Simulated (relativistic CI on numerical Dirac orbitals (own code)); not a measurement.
## Sg⁵⁺ (6d) in a crystal field

Calculated by Dirac-Coulomb-Breit CI, orbitals from a KLI potential per configuration, model QED (radiative potential, 1s self-energy scaled to tabulated hydrogen-like ionisation energies), valence Slater integrals scaled by 0.65, one configuration in a parametric crystal field (own radial code).

Field parameters in Wybourne normalisation: Oh B⁴₀ = 21Dq, B⁴₄ = √(5/14) B⁴₀. The field is a parameter set, without covalency.

S is read from ⟨S²⟩ = S(S + 1).

Levels (cm⁻¹, degeneracy): 0 (4), 10702 (2), 29360 (4).

**Question.** Which field gives this pattern?
A. Oh, 10Dq = 22650 cm⁻¹
B. Oh, 10Dq = 18700 cm⁻¹
C. Oh, 10Dq = 29400 cm⁻¹

**Answer.** A. Oh, 10Dq = 22650 cm⁻¹, ground level with S = 0.50.
